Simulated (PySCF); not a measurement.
Someone meant to run BHANDHLYP/6-31G, TDA in PySCF on B2Cl3 (SMILES Cl[B]B(Cl)Cl), doublet, geometry from GFN2-xTB.

PySCF was given this input:
```python
from pyscf import gto, scf, dft, tdscf

mol = gto.Mole()
mol.atom = '''
    Cl    2.643805   -0.421337   -0.066504
    B     1.047051   -0.166866   -0.026338
    B    -0.476968    0.076013    0.011998
    Cl   -1.169138    1.707000    0.045797
    Cl   -1.642338   -1.258941    0.024925
'''
mol.basis = '6-31g'
mol.charge = 0
mol.spin = 1
mol.verbose = 4
mol.build()

mf = dft.UKS(mol)
mf.xc = 'bhandhlyp'
mf.kernel()
td = mf.TDDFT_TDA()
td.nstates = 5
td.kernel()
td.analyze()
```

What the program printed (banner, timings and long lists left out):

```
diis_space = 8
diis_damp = 0
SCF conv_tol = 1e-09
SCF conv_tol_grad = None
SCF max_cycles = 50
direct_scf = True
direct_scf_tol = 1e-13
number electrons alpha = 31  beta = 30
XC library pyscf.dft.libxc version 7.1.2
    S. Lehtola, C. Steigemann, M. J. T. Oliveira, and M. A. L. Marques,  SoftwareX 7, 1–5 (2018)
XC functionals = bhandhlyp
    A. D. Becke,  J. Chem. Phys. 98, 1372 (1993)
    Defined through Gaussian implementation.
radial grids:
    Treutler-Ahlrichs [JCP 102, 346 (1995); DOI:10.1063/1.469408] (M4) radial grids

becke partition: Becke, JCP 88, 2547 (1988); DOI:10.1063/1.454033
pruning grids: <function nwchem_prune>
grids dens level: 3
symmetrized grids: False
atomic radii adjust function: <function treutler_atomic_radii_adjust>
small_rho_cutoff = 0
Set gradient conv threshold to 3.16228e-05
tot grids = 84736
init E= -1431.05611087605

cycle= 1 E= -1430.13678571014  delta_E= 0.919  |g|= 0.244  |ddm|=    2
cycle= 2 E= -1430.14966500716  delta_E= -0.0129  |g|= 0.234  |ddm|= 1.23
cycle= 3 E= -1430.18632548801  delta_E= -0.0367  |g|= 0.0222  |ddm|= 0.534
cycle= 4 E= -1430.18684319196  delta_E= -0.000518  |g|= 0.00943  |ddm|= 0.0617
cycle= 5 E= -1430.18697143977  delta_E= -0.000128  |g|= 0.00344  |ddm|= 0.0251
cycle= 6 E= -1430.18700228746  delta_E= -3.08e-05  |g|= 0.00122  |ddm|= 0.0158
cycle= 7 E= -1430.18700520528  delta_E= -2.92e-06  |g|= 0.000337  |ddm|= 0.00579
cycle= 8 E= -1430.18700534081  delta_E= -1.36e-07  |g|= 0.000122  |ddm|= 0.00116
cycle= 9 E= -1430.18700536096  delta_E= -2.02e-08  |g|= 3.76e-05  |ddm|= 0.000474
cycle= 10 E= -1430.18700536384  delta_E= -2.88e-09  |g|= 6.14e-06  |ddm|= 0.00015
cycle= 11 E= -1430.18700536392  delta_E= -8.37e-11  |g|= 1.09e-06  |ddm|= 3.05e-05
Extra cycle  E= -1430.18700536392  delta_E= -9.09e-13  |g|= 5.34e-07  |ddm|= 3.62e-06
converged SCF energy = -1430.18700536392  <S^2> = 0.75193848  2S+1 = 2.0019375
Traceback (most recent call last):
  File "input.py", line 20, in <module>
  File "site-packages/pyscf/scf/hf.py", line 1813, in __getattr__
AttributeError: 'UKS' object has no attribute 'TDDFT_TDA'
```

Task: Diagnose this run.

Result: The class name is misspelt. The run stops with an error: `AttributeError: 'UKS' object has no attribute 'TDDFT_TDA'`. Mend: TDA.
```diff
 mf.kernel()
-td = mf.TDDFT_TDA()
+td = mf.TDA()
 td.nstates = 5
```
The mended run converges to -1430.18701 Eh.
